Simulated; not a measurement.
Born–Oppenheimer molecular dynamics of CH$_{9}$AlN$_{2}$ (13 atoms, charge 0, multiplicity 1). It starts from a rough guess of a transition structure, not a stationary point.

The calculation used an electronic-structure code, UKS r2SCAN-D4/STO-3G.

```yaml
ensemble: NVE (velocity Verlet)
time_step: 0.5 fs
steps_asked: 150
starting_velocities_drawn_for: 300 K
seed: 583970
```

First frame:

```xyz
13
Properties=species:S:1:pos:R:3
Al -0.688 1.455 0.483
N 0.911 -0.042 0.021
C 1.086 -1.270 0.775
H -1.499 1.116 1.754
H -0.301 2.929 0.234
H -0.110 -0.100 -0.853
N -1.302 0.299 -1.332
H 1.769 0.217 -0.453
H 0.158 -1.489 1.306
H 1.888 -1.181 1.517
H 1.320 -2.118 0.119
H -1.989 -0.441 -1.285
H -1.244 0.626 -2.287
```

**Question.** How far do the bonds stretch over the last three quarters of this one trajectory? (Pairs bonded in most of those frames.)

**Answer.** 
| bond | mean (Å) | spread (Å) | shortest | longest |
| --- | --- | --- | --- | --- |
| Al1–N2 | 1.891 | 0.085 | 1.75 | 2.02 |
| Al1–H4 | 1.503 | 0.023 | 1.47 | 1.54 |
| Al1–H5 | 1.512 | 0.057 | 1.42 | 1.60 |
| Al1–N7 | 1.914 | 0.098 | 1.73 | 2.04 |
| N2–C3 | 1.513 | 0.094 | 1.37 | 1.68 |
| N2–H8 | 1.058 | 0.034 | 1.00 | 1.11 |
| C3–H9 | 1.105 | 0.026 | 1.06 | 1.15 |
| C3–H10 | 1.108 | 0.011 | 1.08 | 1.13 |
| C3–H11 | 1.107 | 0.013 | 1.08 | 1.13 |
| N7–H12 | 1.050 | 0.038 | 1.00 | 1.11 |
| N7–H13 | 1.048 | 0.021 | 1.01 | 1.08 |

Mean temperature of the second half: 766 K. The conserved energy stayed within 0.33 meV per atom of its start (net change -0.083 meV per atom), so the integration is sound. The system heated up, since it started high on the potential surface and ran downhill. A run of 0.075 ps of so small a system gives no equilibrium averages. The orbitals stay closed-shell, which can raise the energy where a bond breaks towards radicals; this wasn't checked here. Limits of this set-up: minimal basis.

Time of the run: 14 min on 1 thread of Arm Neoverse V1, with other jobs on the host, peak memory 0.17 GiB.
